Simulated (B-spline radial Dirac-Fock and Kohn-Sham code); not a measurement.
Width and fluorescence yield of the L2 (2p1/2) hole, Ra to Cf

Level of theory: independent-particle radiative and Coulomb Auger rates from relativistic LDA hole-state orbitals, with Dirac-Fock energies; an atomic code on a B-spline grid. Free neutral atoms. Recommended widths: Campbell and Papp (2001); yields: xraylib tables.

```csv
Z,element,Γ (eV),recommended Γ,ω,Coster-Kronig yield,tabulated ω
88,Ra,7.27,7.50,0.465,0.113,0.456
89,Ac,7.50,8.00,0.478,0.111,0.468
90,Th,7.73,8.50,0.491,0.109,0.479
91,Pa,8.28,9.10,0.484,0.142,0.472
92,U,8.52,10.0,0.497,0.138,0.467
93,Np,8.76,–,0.510,0.134,0.466
94,Pu,10.4,–,0.454,0.246,0.464
95,Am,10.6,–,0.467,0.239,0.471
96,Cm,10.9,–,0.481,0.232,0.479
97,Bk,?,?,?,?,?
98,Cf,11.4,–,0.508,0.218,0.490
```

Question: What does the model give for Bk?

Answer: Γ = 11.2 eV, ω = 0.494, Coster-Kronig yield 0.225; the tabulated yield is 0.485.

Values without a named source are computed, but for edge energies of neutral atoms, which are taken from tables.
